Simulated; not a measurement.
Values are calculated unless marked as measured or tabulated.
Bi, 83 electrons, occupied as [Hg] 6p2 7p1 (not the ground configuration).

Level of theory: scalar-relativistic Kohn-Sham, PBEsol, spin-polarised, spherical densities, finite nucleus; open shells are filled with parallel spins first (spin-orbit coupling, left out, can overturn this in heavy ions); Fermi nuclear charge, rms radius 5.5211 fm (a radial shooting solver on a logarithmic mesh with Libxc functionals).

Energy parts (eV):
part                       energy
total                  -585545.33
kinetic                 663583.67
electron-nucleus      -1462978.25
Hartree                 224425.16
exchange-correlation    -10575.92

Orbitals (lengths in bohr, moments of r in powers of bohr; r(90%) holds 90 % of the orbital's charge):
orbital  occ.  eigenvalue (eV)      <r>   <1/r>  r(90%)      <r^2>
1s up       1        -90591.06  0.01580   103.2  0.0290  0.0003465
1s down     1        -90591.03  0.01580   103.2  0.0290  0.0003465
2s up       1        -16282.54  0.06651   24.25   0.103   0.005248
2s down     1        -16282.53  0.06651   24.25   0.103   0.005248
2p up       3        -13937.21  0.06055   21.22  0.0989   0.004487
2p down     3        -13937.19  0.06055   21.22  0.0989   0.004487
3s up       1        -3933.895   0.1717   8.985   0.252    0.03372
3s down     1        -3933.878   0.1717   8.985   0.252    0.03372
3p up       3        -3263.464   0.1738   8.108   0.260    0.03503
3p down     3        -3263.445   0.1738   8.108   0.260    0.03503
3d up       5        -2588.087   0.1575   7.602   0.244    0.02902
3d down     5        -2588.070   0.1575   7.602   0.244    0.02902
4s up       1        -906.0976   0.3772   3.877   0.540     0.1606
4s down     1        -906.0703   0.3772   3.877   0.540     0.1606
4p up       3        -686.2988   0.4027   3.479   0.583     0.1842
4p down     3        -686.2690   0.4027   3.479   0.583     0.1842
4d up       5        -434.5749   0.4226   3.131   0.628     0.2060
4d down     5        -434.5413   0.4226   3.131   0.628     0.2060
4f up       7        -157.3319   0.4411   2.745   0.698     0.2322
4f down     7        -157.2937   0.4410   2.745   0.698     0.2322
5s up       1        -162.3592   0.8309   1.646    1.18     0.7732
5s down     1        -162.2833   0.8309   1.646    1.18     0.7731
5p up       3        -100.5280   0.9482   1.410    1.37      1.013
5p down     3        -100.4497   0.9476   1.411    1.36      1.012
5d up       5         -31.8192    1.237   1.062    1.86      1.772
5d down     5         -31.5604    1.227   1.069    1.84      1.740
6s up       1         -19.3032    2.133  0.5993    3.09      5.122
6s down     1         -18.0156    2.109  0.6090    3.06      5.016
6p up       2          -8.7558    2.792  0.4504    4.11      8.866
6p down     0          -7.2143    2.824  0.4490    4.21      9.137
7p up       1          -1.2719    8.944  0.1340    12.7      88.69

The highest occupied level is 7p up at -1.272 eV. The configuration is held as typed, so some empty levels lie below it. The electron density at the nucleus is 3.209e+06 e/bohr^3 (large components only). Summed over all electrons, <r^2> = 149.1 bohr^2, which gives a Langevin (diamagnetic) susceptibility term of -118 x 10^-6 cm^3/mol. Spin moment in Bohr magnetons: 3. The density falls to 0.001 e/bohr^3 at r = 4.37 bohr. The spin density at the nucleus is -15.79 e/bohr^3 (1s -0.66, 2s 0.22, 3s 0.19, 4s 0.03, 5s 0.58, 6s -16.14).

Run time: the run behind this needed 0.4 s on one thread (processor not recorded).
